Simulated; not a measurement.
Reactions of `O[SiH]([SiH3])[GaH2]`.

Program: an electronic-structure code. Geometries: PBE0-D4/def2-TZVP. ΔE: electronic, gas phase. CCSD(T)/CBS adds triple-zeta CCSD(T) − MP2 to the extrapolated MP2 energy (def2 sets, frozen cores). This one scheme is used for every species. DFT in def2-TZVPP. B3LYP here is the variant with VWN-RPA as its local correlation; programs differ in this. Open shells (•) are unrestricted, without spin–orbit coupling. Elements past krypton have def2 core potentials. For Br, Ga, Sb outer-core shells are correlated without core-valence functions, which leaves a few kJ/mol of doubt a bond. Scalar relativity is left out up to krypton. One conformer a species, not always the lowest. Close contacts that the SMILES don't draw, and that count in the energies: Ga···S 2.53 Å in `S[PH][GaH2]`.

```csv
reaction,ωB97X-V (eV),B3LYP-D4 (eV),HF/CBS(def2) (eV),PBE-D4 (eV),CCSD(T)/CBS(def2) (eV)
`O[SiH]([SiH3])[GaH2]` + HBr → `[GaH2][Br]` + `O[SiH2][SiH3]`,-1.34,-1.29,-1.64,-1.16,-1.31
`O[SiH]([SiH3])[GaH2]` + `PS` → `S[PH][GaH2]` + `O[SiH2][SiH3]`,-0.44,-0.43,-0.31,-0.49,-0.54
`O[SiH]([SiH3])[GaH2]` + `PP` → `P[PH][GaH2]` + `O[SiH2][SiH3]`,-0.35,-0.30,-0.24,-0.36,-0.43
`O[SiH]([SiH3])[GaH2]` + `N[SiH3]` → `O[SiH]([SiH3])N[SiH3]` + `[GaH3]`,-0.66,-0.61,-0.74,-0.46,-0.62
`O[SiH]([SiH3])[GaH2]` + `[OH][SbH2]` → `[GaH2][O][SbH2]` + `O[SiH2][SiH3]`,-0.70,-0.67,-0.88,-0.51,-0.70
`O[SiH]([SiH3])[GaH2]` + `C=N` → `C=[N][GaH2]` + `O[SiH2][SiH3]`,-0.17,-0.18,-0.28,-0.09,-0.16
`O[SiH]([SiH3])[GaH2]` + H–F → `O[SiH](F)[SiH3]` + `[GaH3]`,-1.47,-1.40,-1.80,-1.18,-1.36
`O[SiH]([SiH3])[GaH2]` + H₂ → `[SiH3][SiH2][GaH2]` + H₂O,0.46,0.50,0.40,0.43,0.44
`O[SiH]([SiH3])[GaH2]` + CH₄ → `C[SiH](O)[GaH2]` + SiH₄,0.06,0.11,-0.06,0.23,0.07
`O[SiH]([SiH3])[GaH2]` → `[GaH2]`• + `O[SiH][SiH3]`•,3.04,2.82,2.01,2.86,3.12
```

Largest T1 diagnostic: 0.017, for `C=[N][GaH2]`.

Wall-clock times of runs on species here (2 to 14 atoms): PBE-D4/def2-TZVPP single point (25 runs), 0.1 to 4.9 s each on 2 to 4 threads, plus one NVIDIA H100 GPU for one of the runs; PBE0-D4/def2-TZVP vibrational analysis (23 runs), 0.15 s to 5 min each on 2 to 4 threads. They ran on various AMD EPYC, Arm Neoverse and Intel Xeon processors (where recorded). Some hosts and some GPUs were shared, so the times are rough. The program was a development build.
